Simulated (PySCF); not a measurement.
AlF₂H₃O, neutral, multiplicity 1.

```xyz
7

Al    -0.4603    -0.3613     0.0000
H     -2.0092    -0.5971     0.0000
F      0.4106    -0.6060     1.4199
F      0.4106    -0.6060    -1.4199
O     -0.0517     1.5886     0.0000
H      0.5077     1.7464     0.7808
H      0.5077     1.7464    -0.7808
```

The structure is a stationary point at B3LYP-D3(BJ)/def2-SVP.

Calculation: KT2/pcSseg-1 run with PySCF. Non-relativistic, no solvent.

### Question
Give the absolute GIAO shielding of each atom: isotropic value and principal components (ppm). (An estimate is asked for; the answer gives what the named calculation found.)

### Answer

```tsv
atom	σ(iso)	σ11	σ22	σ33	span
Al1	482.2	418.2	487.6	540.8	122.6
H2	27.2	24.0	24.3	33.3	9.3
F3	333.2	264.6	298.8	436.1	171.5
F4	333.2	264.6	298.8	436.1	171.5
O5	282.7	247.5	300.4	300.4	52.9
H6	28.1	20.9	24.0	39.4	18.6
H7	28.1	20.9	24.0	39.4	18.6
```
